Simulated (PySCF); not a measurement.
Isomers of CH10OSi3, one conformer each; single-point electronic energies without zero-point terms and without any empirical dispersion term.

Level: PBE0/def2-SVPD in PySCF, non-relativistic, each on one gas-phase PBE0-D3(BJ)/def2-SVP geometry that isn't relaxed in the solvent. The solvent is an IEF-PCM continuum (Bondi radii, 1.10 Å for H, scaled by 1.2). Specific hydrogen bonds and non-electrostatic terms are outside this model.

| isomer | relative energy, gas (kcal/mol) | dipole (D) |
| --- | --- | --- |
| `C[SiH2]O[SiH2][SiH3]` | 0.0 | 1.05 |
| `[SiH3]C[SiH2]O[SiH3]` | 1.0 | 0.50 |
| `C[SiH2][SiH2]O[SiH3]` | 2.9 | 1.12 |

Question: How do the relative energies look in dichloromethane (ε = 8.93)?

Answer: 
```json
{"isomer": "`C[SiH2]O[SiH2][SiH3]`", "relative energy, solvent (kcal/mol)": "0.0", "E(solvent) − E(gas) (kcal/mol)": "-1.0", "dipole in solvent (D)": "1.34"}
{"isomer": "`[SiH3]C[SiH2]O[SiH3]`", "relative energy, solvent (kcal/mol)": "1.1", "E(solvent) − E(gas) (kcal/mol)": "-1.0", "dipole in solvent (D)": "0.64"}
{"isomer": "`C[SiH2][SiH2]O[SiH3]`", "relative energy, solvent (kcal/mol)": "2.9", "E(solvent) − E(gas) (kcal/mol)": "-1.0", "dipole in solvent (D)": "1.43"}
```

The order is unchanged. Conformers: `[CH3:1][SiH2:2][O:3][SiH2:4][SiH3:5]` with C1–Si2–O3–Si4 67°, Si2–O3–Si4–Si5 67°; `[SiH3:1][CH2:2][SiH2:3][O:4][SiH3:5]` with Si1–C2–Si3–O4 176°, C2–Si3–O4–Si5 174°; `[CH3:1][SiH2:2][SiH2:3][O:4][SiH3:5]` with C1–Si2–Si3–O4 -179°, Si2–Si3–O4–Si5 -50°. The gains span 0.0 kcal/mol, the gas-phase energies 2.9 kcal/mol.

Timing: 6 timed runs behind this (TDDFT PBE0/def2-SVPD; inputs of 15 atoms) took 20 to 60 s of wall time each (median 39 s), on one thread of Arm Neoverse N1 or Arm Neoverse V2 (where recorded). Some hosts were shared, so the times are rough.
